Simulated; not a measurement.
Reaction (ligand exchange at a B–C bond): `BC1(B)C[SiH2]1` + `COC(O)S` → `BSC(O)OC` + `BC1C[SiH2]1`

Gas-phase electronic energies from the program, PBE0-D4/def2-TZVP geometries. CBS: MP2 limit from def2 TZ/QZ plus the TZ coupled-cluster correction, frozen cores. DFT in def2-TZVPP. B3LYP here is the variant with VWN-RPA as its local correlation; programs differ in this. One conformer a species, not always the lowest.

| level | ΔE (kJ/mol) | difference from CCSD(T)/CBS |
| --- | --- | --- |
| PBE-D4 | -80.1 | -16.9 |
| r2SCAN-D4 | -75.7 | -12.5 |
| PBE0-D4 | -72.1 | -8.9 |
| B3LYP-D4 | -69.0 | -5.8 |
| ωB97X-V | -62.4 | 0.8 |
| ωB97M-V | -63.6 | -0.4 |
| B2PLYP | -67.6 | -4.4 |
| PBE | -81.0 | -17.8 |
| r2SCAN | -75.8 | -12.6 |
| PBE0 | -72.8 | -9.6 |
| B3LYP | -70.7 | -7.5 |
| HF/def2-TZVPP | -48.7 | 14.5 |
| MP2/def2-TZVPP | -62.7 | 0.5 |
| SCS-MP2/def2-TZVPP | -59.5 | 3.7 |
| CCSD/def2-TZVPP | -59.6 | 3.6 |
| CCSD(T)/def2-TZVPP | -64.0 | -0.8 |
| HF/def2-QZVPP | -47.7 | 15.5 |
| MP2/def2-QZVPP | -61.9 | 1.3 |
| SCS-MP2/def2-QZVPP | -58.8 | 4.4 |
| HF/CBS(def2) | -47.6 | 15.6 |
| MP2/CBS(def2) | -62.0 | 1.2 |
| CCSD/CBS(def2) | -58.9 | 4.3 |
| CCSD(T)/CBS | -63.2 | 0 |

Largest T1 diagnostic among the species: 0.014.

In def2-TZVPP, CCSD(T) changes the Hartree–Fock value by −15.3 kJ/mol (the triples alone add −4.3 kJ/mol) and MP2 changes it by −14.0 kJ/mol. From PBE to PBE0 (25 % exact exchange), in def2-TZVPP and without D4, ΔE moves by +8.1 kJ/mol.

CCSD(T)/CBS has its own doubt, a few kJ/mol and more with outer-core shells, so smaller differences from it don't rank the levels.

Wall times of runs on species here (11 to 13 atoms): PBE-D4/def2-TZVPP single point (4 runs), 1.2 to 6 s each on 2 to 4 threads, plus one NVIDIA H100 GPU for one of the runs; PBE0-D4/def2-TZVP vibrational analysis, 3.2 min on 2 threads. They ran on various AMD EPYC, Arm Neoverse and Intel Xeon processors. The hosts and some GPUs were shared, and the program was a development build.
